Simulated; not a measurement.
Bk LVIII, 40 electrons, occupied as [Kr] 4d4 (the NIST ground configuration).

Method: non-relativistic Kohn-Sham, PBE, spin-polarised, spherical densities, point nucleus; open shells are filled with parallel spins first (spin-orbit coupling, left out, can overturn this in heavy ions); relativity is left out, which matters for an element this heavy; computed with a radial shooting solver on a logarithmic mesh with Libxc functionals.

Energy parts (eV):
part                       energy
total                  -723546.70
kinetic                 723483.28
electron-nucleus      -1575710.49
Hartree                 138065.29
exchange-correlation     -9384.79

Orbitals (lengths in bohr, moments of r in powers of bohr; <r^-3> diverges for s and p1/2):
1s up: occ. 1; eigenvalue (eV) -115263.8; <r> 0.01558; <r^4> 2.648e-07; <r^2> 0.0003244
1s down: occ. 1; eigenvalue (eV) -115263.7; <r> 0.01558; <r^4> 2.647e-07; <r^2> 0.0003244
2s up: occ. 1; eigenvalue (eV) -22782.03; <r> 0.06503; <r^4> 0.00004085; <r^2> 0.004951
2s down: occ. 1; eigenvalue (eV) -22774.46; <r> 0.06503; <r^4> 0.00004086; <r^2> 0.004951
2p up: occ. 3; eigenvalue (eV) -22182.68; <r> 0.05481; <r^4> 0.00002524; <r^2> 0.003630; <r^-3> 33230
2p down: occ. 3; eigenvalue (eV) -22176.82; <r> 0.05480; <r^4> 0.00002524; <r^2> 0.003629; <r^-3> 33240
3s up: occ. 1; eigenvalue (eV) -8031.206; <r> 0.1589; <r^4> 0.001204; <r^2> 0.02869
3s down: occ. 1; eigenvalue (eV) -8026.855; <r> 0.1588; <r^4> 0.001200; <r^2> 0.02864
3p up: occ. 3; eigenvalue (eV) -7746.983; <r> 0.1503; <r^4> 0.001031; <r^2> 0.02603; <r^-3> 7882
3p down: occ. 3; eigenvalue (eV) -7742.878; <r> 0.1502; <r^4> 0.001028; <r^2> 0.02599; <r^-3> 7888
3d up: occ. 5; eigenvalue (eV) -7226.498; <r> 0.1298; <r^4> 0.0006401; <r^2> 0.01950; <r^-3> 1438
3d down: occ. 5; eigenvalue (eV) -7220.812; <r> 0.1297; <r^4> 0.0006387; <r^2> 0.01948; <r^-3> 1438
4s up: occ. 1; eigenvalue (eV) -3896.753; <r> 0.3083; <r^4> 0.01562; <r^2> 0.1067
4s down: occ. 1; eigenvalue (eV) -3881.729; <r> 0.3087; <r^4> 0.01569; <r^2> 0.1069
4p up: occ. 3; eigenvalue (eV) -3765.077; <r> 0.3032; <r^4> 0.01505; <r^2> 0.1039; <r^-3> 2668
4p down: occ. 3; eigenvalue (eV) -3749.777; <r> 0.3036; <r^4> 0.01513; <r^2> 0.1041; <r^-3> 2656
4d up: occ. 4; eigenvalue (eV) -3531.060; <r> 0.2896; <r^4> 0.01325; <r^2> 0.09571; <r^-3> 472.1
4d down: occ. 0; eigenvalue (eV) -3515.164; <r> 0.2899; <r^4> 0.01333; <r^2> 0.09593; <r^-3> 471.5

The highest occupied level is 4d up at -3531.1 eV. Virial ratio -V/T = 2.00009. Summed over all electrons, <r^2> = 1.661 bohr^2, which gives a Langevin (diamagnetic) susceptibility term of -1.32 x 10^-6 cm^3/mol.

Timing: the calculation behind this took 0.14 s on one thread (processor not recorded).
